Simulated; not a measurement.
`C#CCOC=O` + H₂Se → `C#CC[SeH]` + `O=CO`  (substitution at a C–O bond)

Gas-phase electronic energies from the program, PBE0-D4/def2-TZVP geometries. CCSD(T)/CBS adds triple-zeta CCSD(T) − MP2 to the extrapolated MP2 energy (def2 sets, frozen cores). This one scheme is used for every species. DFT in def2-TZVPP. For Se outer-core shells are correlated without core-valence functions, which leaves a few kJ/mol of doubt a bond. Scalar relativity is left out up to krypton. Each species was taken in one conformer, which may not be the lowest.

```csv
level,ΔE (eV)
ωB97X-V,-0.34
ωB97M-V,-0.38
B2PLYP,-0.39
PBE,-0.42
MP2/def2-TZVPP,-0.48
SCS-MP2/def2-TZVPP,-0.43
CCSD(T)/def2-TZVPP,-0.39
CCSD/CBS(def2),-0.40
```

Problem. What does CCSD(T)/CBS give? (Estimate.)

Solution. Computed: -0.40 eV. The listed levels differ from it by 0.06, 0.02, 0.01, -0.02, -0.08, -0.03, 0.01, 0.00 eV.

Largest T1 diagnostic among the species: 0.016.

In def2-TZVPP, CCSD(T) changes the Hartree–Fock value by −0.06 eV (the triples alone add −0.00 eV) and MP2 changes it by −0.15 eV.

CCSD(T)/CBS has its own doubt, a few kJ/mol and more with outer-core shells, so smaller differences from it don't rank the levels.

Wall-clock times of runs on species here (3 to 10 atoms): PBE0-D4/def2-TZVPP single point (4 runs), 0.56 to 3.7 s each; PBE0-D4/def2-TZVP vibrational analysis (3 runs), 4.5 s to 2.4 min each. They ran on 2 threads of various AMD EPYC and Arm Neoverse processors. The hosts were shared, and the program was a development build.
